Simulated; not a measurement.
Compare A (`C/N=C\[SiH3]`) with its isomer B (`C=N[SiH2]C`).

Program: an electronic-structure code. Geometries: PBE0-D4/def2-TZVP. ΔE: electronic, gas phase. CCSD(T)/CBS adds triple-zeta CCSD(T) − MP2 to the extrapolated MP2 energy (def2 sets, frozen cores). DFT in def2-TZVPP. B3LYP here is the variant with VWN-RPA as its local correlation; programs differ in this. One conformer a species, not always the lowest.

(1) Which is lower in electronic energy at CCSD(T)/CBS, and by how much? (Best estimate.)

(2) Give E(B) − E(A) in kcal/mol with r2SCAN-D4, CCSD(T)/def2-TZVPP, B2PLYP, MP2/def2-TZVPP, PBE-D4, HF/def2-TZVPP, B3LYP. (Best estimate.)

(3) Does the order hold for the free energy at 298.15 K (harmonic terms from PBE0-D4)? (Estimate.)

Largest T1 diagnostic: 0.012.

## Answers

(1) The program gave: B, by 27.3 kcal/mol.

(2) Computed: r2SCAN-D4 -26.6, CCSD(T)/def2-TZVPP -26.8, B2PLYP -27.5, MP2/def2-TZVPP -28.5, PBE-D4 -24.0, HF/def2-TZVPP -29.8, B3LYP -26.8. None reverses the order clearly.

(3) The calculation gave: Yes: G(B) − G(A) = -26.9 kcal/mol, for one conformer each.

From PBE to PBE0 (25 % exact exchange), in def2-TZVPP and without D4, E(B) − E(A) moves by −1.6 kcal/mol. In def2-TZVPP, CCSD(T) changes the Hartree–Fock value by +3.1 kcal/mol (the triples alone add +0.6 kcal/mol) and MP2 changes it by +1.4 kcal/mol.

Wall times of runs on species here (11 atoms): PBE-D4/def2-TZVPP single point (2 runs), 2.4 to 3.6 s each; r2SCAN-D4/def2-TZVPP single point (2 runs), 4.1 to 7.5 s each; PBE0-D4/def2-TZVP relaxation (2 runs), 20 to 24 s each; CCSD(T)/def2-TZVPP single point (2 runs), 75 s to 8.3 min each. They ran on 2 to 4 threads of Arm Neoverse V1 (where recorded). Some hosts were shared, so the times are rough. The program was a development build.
